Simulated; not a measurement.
Species: Bk XVIII. Configuration: [Hg].

Calculated with a radial shooting solver on a logarithmic mesh with Libxc functionals: scalar-relativistic Kohn-Sham, PBEsol, spin-polarised, spherical densities, finite nucleus; Fermi nuclear charge, rms radius 5.82 fm (estimated from 0.836 A^(1/3) + 0.57 fm).

Energy parts (eV):
total: -869591.51
kinetic: 1046165.24
electron-nucleus: -2195167.33
Hartree: 292981.79
exchange-correlation: -13571.22

Orbitals (lengths in bohr, moments of r in powers of bohr; <r^-3> diverges for s and p1/2):
orbital  occ.  eigenvalue (eV)  <r^-3>  <1/r>
1s          2        -132361.6       -  135.2
2s          2        -25545.28       -  31.92
2p          6        -20883.47   59660  25.85
3s          2        -6816.814       -  11.71
3p          6        -5538.266   14780  10.02
3d         10        -4515.179    1561  9.236
4s          2        -2039.963       -  5.135
4p          6        -1622.258    4014  4.456
4d         10        -1232.674   391.3  4.026
4f         14        -832.1423   89.80  3.693
5s          2        -716.1988       -  2.394
5p          6        -579.5249    1070  2.074
5d         10        -441.9067   93.47  1.795
6s          2        -335.3408       -  1.235

The highest occupied level is 6s at -335.34 eV. Summed over all electrons, <r^2> = 16.82 bohr^2, which gives a Langevin (diamagnetic) susceptibility term of -13.3 x 10^-6 cm^3/mol.

Run time: the calculation behind this took 0.31 s on one thread (processor not recorded).
